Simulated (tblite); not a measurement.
Level: GFN2-xTB in tblite, geometry and Hessian alike; calculated harmonic values, unscaled, isolated species. This tight-binding method is rough: wavenumbers can miss measured ones by several per cent, in bad cases by 10 to 20. Modes of hydrogen on phosphorus and silicon can be 10 to 20 % off. One conformer each. Thermal functions are those of the rigid rotor and harmonic oscillator, without mixing of conformers.

Task: Order these by their zero-point energy, highest first (kJ/mol).
A. `N#CC/C=C1C=C\1C#N`
B. `C=CSCCC[SiH3]`
C. `FP(F)P`
D. `Cc1c[n+](C)nn1C`

Result: D (397.0), B (392.2), A (223.8), C (59.6).

```csv
SMILES,atoms,mass (u),symmetry number,modes under 300 cm⁻¹,ZPE (kJ/mol),S translation (J/(mol K)),S rotation,S vibration,S,Cp
Cc1c[n+](C)nn1C,18,112.09,1,7,397.0,167.7,117.2,95.4,380.4,138.3
C=CSCCC[SiH3],19,132.04,1,8,392.2,169.8,124.0,137.8,431.6,165.4
N#CC/C=C1C=C\1C#N,13,116.04,1,6,223.8,168.1,122.9,107.7,398.7,136.8
FP(F)P,6,101.96,1,3,59.6,166.5,109.0,43.6,319.2,82.6
```

Entropies and Cp are for 298.15 K and 1 bar.

Time and hardware: of two of the runs behind this (GFN2-xTB harmonic vibrations; inputs of 13 to 19 atoms), the shorter took 0.28 s of wall time and the longer 0.62 s, on one thread of Arm Neoverse V2. The hosts were shared, so the times are rough.
